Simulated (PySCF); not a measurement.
A geometry optimisation, step by step.

Species: BrF2HP (charge +1).
Bonds: F1–P2, P2–F3, P2–Br4. Hydrogens: H5 on P2.

Computed by this run: PBE0-D3(BJ)/def2-SVP geometry optimisation, gas phase in PySCF; density fitting, grid level 1; the optimiser is geomeTRIC in internal coordinates, started from a GFN2-xTB structure. The frame can shift and turn from step to step; on so coarse a grid that alone can change the energy by a few meV, and forces under 0.02 eV/Å are noise.

Step 0: E = -84745.5983 eV, largest atomic force 2.180 eV/Å
```
atom  x, y, z in Å  |  force x, y, z in eV/Å
F1     -0.651    1.201   -0.647    0.254   0.188   0.448
P2     -0.053    0.000    0.122    0.392   0.020  -2.144
F3     -0.673   -1.173   -0.673    0.238  -0.204   0.441
Br4     2.054   -0.018   -0.182   -1.058   0.006   0.554
H5     -0.667   -0.007    1.364    0.174  -0.010   0.702
```

Step 1: E = -84745.7319 eV, largest atomic force 0.359 eV/Å
```
atom  x, y, z in Å  |  force x, y, z in eV/Å
F1     -0.638    1.252   -0.677    0.008  -0.135  -0.060
P2     -0.082    0.001    0.026   -0.143  -0.005   0.329
F3     -0.666   -1.222   -0.704    0.018   0.143  -0.051
Br4     1.986   -0.021    0.001    0.236  -0.004  -0.120
H5     -0.591   -0.008    1.336   -0.119   0.001  -0.098
```

Step 2: E = -84745.7409 eV, largest atomic force 0.065 eV/Å
```
atom  x, y, z in Å  |  force x, y, z in eV/Å
F1     -0.631    1.237   -0.682    0.010   0.042   0.014
P2     -0.077    0.001    0.046    0.049   0.000  -0.043
F3     -0.658   -1.207   -0.708    0.008  -0.043   0.012
Br4     2.000   -0.022   -0.011   -0.043   0.000   0.009
H5     -0.624   -0.007    1.338   -0.024   0.002   0.008
```

Step 3: E = -84745.7413 eV, largest atomic force under 0.02 eV/Å
```
atom  x, y, z in Å  |  force x, y, z in eV/Å
F1     -0.627    1.240   -0.682    0.005   0.010  -0.001
P2     -0.077    0.001    0.044    0.007   0.000   0.000
F3     -0.655   -1.210   -0.708    0.005  -0.010  -0.001
Br4     1.999   -0.022   -0.005   -0.006  -0.001   0.007
H5     -0.631   -0.007    1.334   -0.012   0.001  -0.004
```

**Question.** Summarise the path.

**Answer.** The energy falls by 13.80 kJ/mol from step 0 to step 3; nine tenths of that is first reached at step 1. It falls at every step. The largest force goes from 2.180 to under 0.02 eV/Å. Among the bonds P2–Br4 changes most, from 2.128 to 2.077 Å; the atoms move by 0.077 Å rms after alignment.

**Question.** Follow the three bonds and two angles with the largest change from start to end.

**Answer.** 
| step | E above end (kJ/mol) | largest force (eV/Å) | P2–Br4 (Å) | P2–H5 (Å) | F1–P2 (Å) | Br4–P2–H5 (°) | F1–P2–F3 (°) |
| --- | --- | --- | --- | --- | --- | --- | --- |
| 0 | 13.80 | 2.180 | 2.128 | 1.386 | 1.547 | 124.5 | 100.3 |
| 1 | 0.91 | 0.359 | 2.068 | 1.406 | 1.539 | 111.9 | 107.0 |
| 2 | 0.04 | 0.065 | 2.078 | 1.404 | 1.538 | 114.5 | 105.3 |
| 3 | 0.00 | under 0.02 | 2.077 | 1.404 | 1.538 | 114.6 | 105.6 |

What follows is the cost of the whole optimisation. Time: 7.7 s; peak memory 0.45 GiB. Hardware: an Arm Neoverse V1 with one thread, no GPU, shared host with 32 logical CPUs at a one-minute load of 15.
